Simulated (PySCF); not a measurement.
Species: MoO2(CH2SiH3)2, C₂H₁₀MoO₂Si₂ (singlet state).
Bonds: Mo1–O2, Mo1–O3, Mo1–C4, Mo1–C11, C4–Si5, C11–Si12. Hydrogens: H6, H7 on C4; H8, H9, H10 on Si5; H13, H14 on C11; H15, H16, H17 on Si12.

The closed-shell ground state was solved at several levels (PySCF, density fitting, gas phase). Geometry: PBE0-D3(BJ)/def2-SVP; no solvent, vibrations or thermal averaging. Atoms past krypton carry effective core potentials; spin–orbit coupling is left out.

```
                         level  basis functions  HOMO (eV)  LUMO (eV)  gap (eV)  dipole (D)
KT2/pcSseg-1 (def2-TZVP on Mo)              206      -7.30      -3.68      3.62        3.44
           CAM-B3LYP/def2-SVPD              248      -9.88      -1.73      8.15        3.91
```

Q: What might PBE0/pcSseg-1 (def2-TZVP on Mo) (206 basis functions) give for the same quantities?

A: HOMO -8.54 eV, LUMO -2.78 eV, gap 5.76 eV, dipole 3.73 D.

Q: Over all these levels, which gives the widest orbital gap and which the narrowest?

A: CAM-B3LYP/def2-SVPD (range-separated hybrid) has the widest, 8.15 eV, and KT2/pcSseg-1 (def2-TZVP on Mo) (GGA) the narrowest, 3.62 eV. Functional and basis both differ between the two, so the spread mixes both effects.

Q: How far do the dipole and the HOMO energy spread over the levels?

A: The dipole runs from 3.44 to 3.91 D (mean 3.69 D) and the HOMO from -9.88 to -7.30 eV.

Wall times with 17 atoms in the input: KT2/pcSseg-1 Mo:def2-TZVP NMR shielding, 2.7 min; PBE0/pcSseg-1 Mo:def2-TZVP NMR shielding, 2.7 min; TDDFT CAM-B3LYP/def2-SVPD, 4 min. They ran on one thread of Intel Xeon at 2.5 GHz. This isn't a like-for-like benchmark. The hosts were shared, so the times are rough.
